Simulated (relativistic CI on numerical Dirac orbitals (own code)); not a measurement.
Calculated at this level of theory: Dirac-Coulomb-Breit CI, orbitals from a KLI potential per configuration, model QED (radiative potential, 1s self-energy scaled to tabulated hydrogen-like ionisation energies up to Z = 110 and extrapolated), unscaled Slater integrals (own radial code, finite nucleus).

The strongest absorption lines from the ground level of an ion, among the configurations computed and to levels below about 733 eV (vacuum wavelength in Å, gf): 19.686 (5), 19.856 (1.7), 19.865 (7.5), 19.959 (0.74), 19.986 (1), 20.247 (7.6), 20.428 (0.69), 26.961 (1.3).

(1) Which ion is it?
A. Mt67+
B. Mc75+
C. Lr61+
D. Mc73+

## Answers

(1) D. Mc73+ has 42 electrons and the ground level 4s²4p⁶4d⁶ ³F4; the strongest line goes to 4s²4p⁶4d⁵4f ³G°5. The pattern of lines fixes the number of electrons, and along that sequence the line energies rise steadily with the charge (about as its square where n changes within one kind of shell, about linearly where n is kept but much faster in heavy ions where fine structure, which grows about as Z⁴, sets the gap, and irregularly where shells cross), which fixes Z. Configurations outside the model, such as inner-shell arrays, can give stronger lines. At this charge energies of transitions that change n are usually good to better than 1 %, and those within a shell (Δn = 0) to a few per cent.

LS names give the leading component of a level, which can be under half, so a name can repeat, a term be missing and a line seem to break the LS rules.

The run behind this took 2.1 s on one thread (processor not recorded).
